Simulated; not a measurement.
Reactions of CH$_{6}$BClSn (`B[CH2][SnH2][Cl]`).

Gas-phase electronic energies from the program, PBE0-D4/def2-TZVP geometries. CCSD(T)/CBS is the MP2 limit (def2-TZVPP, def2-QZVPP) plus CCSD(T) − MP2 in def2-TZVPP, frozen cores. This one scheme is used for every species. Elements past krypton have def2 core potentials. For I, Se, Sn outer-core shells are correlated without core-valence functions, which leaves a few kJ/mol of doubt a bond. Scalar relativity is left out up to krypton. Each species was taken in one conformer, which may not be the lowest. Close contacts that the SMILES don't draw, and that count in the energies: H···Al 1.99 Å in `B[NH][AlH][Cl]`; I···B 2.50 Å in `BCI`.

| reaction | CCSD(T)/CBS(def2) (kJ/mol) |
| --- | --- |
| `B[CH2][SnH2][Cl]` + CH₃SH → `C[S][SnH2][Cl]` + `BC` | ? |
| `B[CH2][SnH2][Cl]` + H₂ → `[CH3][SnH2][Cl]` + BH₃ | 17 |
| `B[CH2][SnH2][Cl]` + `[NH2][AlH][Cl]` → `B[NH][AlH][Cl]` + `[CH3][SnH2][Cl]` | -91 |
| `B[CH2][SnH2][Cl]` + `N=C(O)[SiH3]` → `B/N=C(/O)[SiH3]` + `[CH3][SnH2][Cl]` | -77 |
| `B[CH2][SnH2][Cl]` + `O=C[SeH]` → `B[Se]C=O` + `[CH3][SnH2][Cl]` | -65 |
| `B[CH2][SnH2][Cl]` + HI → `BCI` + `[Cl][SnH3]` | 37 |
| `B[CH2][SnH2][Cl]` + `FCS` → `FC[S][SnH2][Cl]` + `BC` | ? |
| `B[CH2][SnH2][Cl]` + `O[SiH2]F` → `BO[SiH2]F` + `[CH3][SnH2][Cl]` | -102 |
| `B[CH2][SnH2][Cl]` + H–F → `F[CH2][SnH2][Cl]` + BH₃ | 165 |
| `B[CH2][SnH2][Cl]` + `C#CC#C` → `C#[C][SnH2][Cl]` + `BCC#C` | ? |

Problem. Fill in the missing values. (Estimate.)

Solution. Computed: `B[CH2][SnH2][Cl]` + CH₃SH → `C[S][SnH2][Cl]` + `BC`: -45.7 kJ/mol; `B[CH2][SnH2][Cl]` + `FCS` → `FC[S][SnH2][Cl]` + `BC`: -44.7 kJ/mol; `B[CH2][SnH2][Cl]` + `C#CC#C` → `C#[C][SnH2][Cl]` + `BCC#C`: +29.1 kJ/mol.

Largest T1 diagnostic: 0.016, for `B[Se]C=O`.

Wall times of runs on species here (2 to 11 atoms): PBE0-D4/def2-TZVPP single point (25 runs), 0.05 to 8.5 s each on 2 to 4 threads; MP2/def2-QZVPP single point (17 runs), 4.4 to 37 s each on 2 to 4 threads, plus one NVIDIA H100 GPU for one of the runs; PBE0-D4/def2-TZVP relaxation (25 runs), 0.15 to 91 s each on 2 to 4 threads; PBE0-D4/def2-TZVP vibrational analysis (21 runs), 0.15 s to 5.9 min each on 2 to 4 threads. They ran on various Arm Neoverse and Intel Xeon processors (where recorded). Some hosts and some GPUs were shared with other jobs. The program was a development build.
